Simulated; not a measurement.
One change: `N[C](F)(F)[GeH3]` becomes `C[C](F)(F)[GeH3]`.

PBE0-D4/def2-TZVP geometries, multiplicity 1. Each molecule was computed in one conformer, which needn't be the lowest.

Scalar relativity is left out up to krypton.

```
                             property  `N[C](F)(F)[GeH3]`
  LUMO energy (B3LYP/def2-TZVPP) / eV                0.05
   HOMO energy (PBE0/def2-TZVPP) / eV               -7.59
HOMO energy (ωB97M-V/def2-TZVPP) / eV               -9.86
   LUMO energy (PBE0/def2-TZVPP) / eV                0.37
    LUMO energy (PBE/def2-TZVPP) / eV               -0.43
LUMO energy (ωB97M-V/def2-TZVPP) / eV                1.91
```

(1) What does the change do to each property? (Best estimate.)

## Answers

(1) The calculation gave: 
| property | `C[C](F)(F)[GeH3]` | shift |
| --- | --- | --- |
| LUMO energy (B3LYP/def2-TZVPP) / eV | 0.33 | 0.28 |
| HOMO energy (PBE0/def2-TZVPP) / eV | -8.34 | -0.75 |
| HOMO energy (ωB97M-V/def2-TZVPP) / eV | -10.58 | -0.72 |
| LUMO energy (PBE0/def2-TZVPP) / eV | 0.62 | 0.25 |
| LUMO energy (PBE/def2-TZVPP) / eV | -0.18 | 0.25 |
| LUMO energy (ωB97M-V/def2-TZVPP) / eV | 2.25 | 0.34 |

With PBE0 the HOMO falls by 0.75 eV and the LUMO rises by 0.25 eV, so the gap widens by about 1.00 eV. PBE moves the HOMO by -0.66 eV and ωB97M-V by -0.72 eV.

B3LYP here is the variant with VWN-RPA as its local correlation; programs differ in this.

Positive LUMOs are unbound, so they and the gaps depend on the basis.

Wall-clock times of runs on species here (10 to 11 atoms): PBE0-D4/def2-TZVPP single point (2 runs), 2.9 to 3.6 s each; wB97M-V/def2-TZVPP single point (2 runs), 11 to 13 s each; PBE0-D4/def2-TZVP relaxation (2 runs), 26 to 30 s each. They ran on 4 threads of Arm Neoverse V2. The hosts were shared with other jobs. The program was a development build.
